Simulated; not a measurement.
The einsteinium ion Es2+, configuration [Rn] 5f10 7s1 (not the ground configuration). Method: non-relativistic Kohn-Sham, BLYP, spin-polarised, spherical densities, point nucleus; open shells are filled with parallel spins first (spin-orbit coupling, left out, can overturn this in heavy ions); relativity is left out, which matters for an element this heavy; computed with a radial shooting solver on a logarithmic mesh with Libxc functionals.

Normalised radial functions P(r) = r R(r), r in bohr:

```
   r/bohr * 6p up, o 5f up, + 7s up (the largest magnitude, 1.08, reaches the edge; | marks zero, & curves that meet)
 0.002484                             &+
 0.003394                             &+
 0.004674                             &+
 0.006436                             o&
 0.008864                             o&
  0.01211                             o+*
  0.01668                             &  *
  0.02297                            +o   *
  0.03163                            +o   *
  0.04321                           + |o *
   0.0595                            +* o
  0.08194                         *   |+  o
   0.1128                       *     |  +    o
   0.1542                           * |+           o
   0.2123                           + |     *       o
   0.2924                          +  |      * o
   0.4026                         o*  | +
     0.55          o      *           |    +
   0.7575  o                      *   +
    1.043     o                +      |             *
    1.437             o         +     |                      *
    1.962                     o       |   +              *
    2.703                          o  |        *    +
    3.722                            o| *            +
    5.125                             &        +
    7.002                             &  +
    9.643                             &
```

6p up: eigenvalue -41.137 eV, 4 radial nodes at r = 0.0606, 0.166, 0.372, 0.821 bohr, <r> = 1.68 bohr, 90 % of the charge inside 2.42 bohr. 5f up: eigenvalue -34.872 eV, 1 radial node at r = 0.370 bohr, <r> = 1.01 bohr, 90 % of the charge inside 1.58 bohr. 7s up: eigenvalue -15.217 eV, 6 radial nodes at r = 0.0193, 0.0711, 0.173, 0.368, 0.766, 1.78 bohr, <r> = 3.60 bohr, 90 % of the charge inside 5.08 bohr.

The run behind this took 0.28 s of wall time on one thread (processor not recorded).
